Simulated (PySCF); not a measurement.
Species: C₃H₃BrF₂O.
SMILES: `F[C@@H](Br)[C@@H]1O[C@@H]1F`

Torsions of this conformer, `[F:1][C@@H:2]([Br:3])[C@@H:4]1[O:5][C@@H:6]1[F:7]`: F1–C2–C4–O5 157°.

The closed-shell ground state was solved at several levels (PySCF, density fitting, gas phase). Isolated species at its GFN2-xTB geometry (one conformer only). The calculation is non-relativistic and has no spin–orbit coupling, an omission that weighs most on bromine.

| level | basis functions | HOMO (eV) | LUMO (eV) | gap (eV) | dipole (D) |
| --- | --- | --- | --- | --- | --- |
| B3LYP/pcJ-1 (pcSseg-1 on Br) | 233 | -8.09 | -0.70 | 7.39 | 1.91 |
| PBE0/def2-SVPD | 194 | -8.49 | -0.76 | 7.73 | 1.88 |

Q: What might PBE0/pcSseg-1 (158 basis functions) give for the same quantities?

A: HOMO -8.40 eV, LUMO -0.48 eV, gap 7.92 eV, dipole 1.95 D.

Q: Over all these levels, which gives the widest orbital gap and which the narrowest?

A: PBE0/pcSseg-1 (global hybrid, 25 % exact exchange) has the widest, 7.92 eV, and B3LYP/pcJ-1 (pcSseg-1 on Br) (global hybrid, 20 % exact exchange) the narrowest, 7.39 eV. Functional and basis both differ between the two, so the spread mixes both effects.

Q: How far do the dipole and the HOMO energy spread over the levels?

A: The dipole runs from 1.88 to 1.95 D (mean 1.91 D) and the HOMO from -8.49 to -8.09 eV.

Time and hardware: 3 timed runs behind this (inputs of 10 atoms) needed 41 to 81 s of wall time each, on one thread of Arm Neoverse N1. For example: PBE0/pcSseg-1 NMR shielding, 41 s; TDDFT PBE0/def2-SVPD, 56 s. The times give a sense of scale, and aren't a controlled comparison. The hosts were shared with other jobs.
